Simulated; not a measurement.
The numbers below are computed, except where a source is named.
Effect of the nuclear size on the hassium ion Hs16+, [Rn] 5f6. Code: a radial shooting solver on a logarithmic mesh with Libxc functionals. Model: Dirac Kohn-Sham, LDA (Slater exchange, Perdew-Wang correlation), spin-unpolarised, spherical densities, finite nucleus; open shells are shared between the two j in proportion to 2j + 1; Fermi nuclear charge, rms radius 5.97 fm. The rms radius is varied about that value; shifts are against it.

[
 {"rms radius (fm)": "5.2864", "total energy shift (eV)": "-380", "density at nucleus (e/bohr^3)": "2.712e+07", "1s1/2 shift (meV)": "-138000", "2s1/2 shift (meV)": "-28000", "5p1/2 shift (meV)": "-77.3", "6s1/2 shift (meV)": "-168", "6p1/2 shift (meV)": "-20.0", "6p3/2 shift (meV)": "11.6", "7s1/2 (empty) shift (meV)": "-65.1"},
 {"rms radius (fm)": "5.4177", "total energy shift (eV)": "-307", "density at nucleus (e/bohr^3)": "2.656e+07", "1s1/2 shift (meV)": "-112000", "2s1/2 shift (meV)": "-22700", "5p1/2 shift (meV)": "-62.6", "6s1/2 shift (meV)": "-136", "6p1/2 shift (meV)": "-16.2", "6p3/2 shift (meV)": "9.34", "7s1/2 (empty) shift (meV)": "-52.7"},
 {"rms radius (fm)": "5.9666", "total energy shift (eV)": "0", "density at nucleus (e/bohr^3)": "2.449e+07", "1s1/2 shift (meV)": "0.000", "2s1/2 shift (meV)": "0.000", "5p1/2 shift (meV)": "0.000", "6s1/2 shift (meV)": "0.000", "6p1/2 shift (meV)": "0.000", "6p3/2 shift (meV)": "0.000", "7s1/2 (empty) shift (meV)": "0.000"},
 {"rms radius (fm)": "6.4022", "total energy shift (eV)": "247", "density at nucleus (e/bohr^3)": "2.308e+07", "1s1/2 shift (meV)": "89900", "2s1/2 shift (meV)": "18200", "5p1/2 shift (meV)": "50.6", "6s1/2 shift (meV)": "109", "6p1/2 shift (meV)": "13.1", "6p3/2 shift (meV)": "-7.52", "7s1/2 (empty) shift (meV)": "42.3"},
 {"rms radius (fm)": "7.0287", "total energy shift (eV)": "608", "density at nucleus (e/bohr^3)": "2.133e+07", "1s1/2 shift (meV)": "221000", "2s1/2 shift (meV)": "44700", "5p1/2 shift (meV)": "125", "6s1/2 shift (meV)": "268", "6p1/2 shift (meV)": "32.3", "6p3/2 shift (meV)": "-18.5", "7s1/2 (empty) shift (meV)": "104"}
]

Slopes of the eigenvalues against <r^2> in GHz/fm^2, as finite differences over the two radii next to the reference (eigenvalue slopes, not the field-shift constants of lines): 1s1/2 4190000, 2s1/2 849000, 5p1/2 2350, 6s1/2 5090, 6p1/2 608, 6p3/2 -350, 7s1/2 (empty) 1970.

Timing: 5 timed runs behind this needed 0.26 s of wall time each, on one thread (processor not recorded).
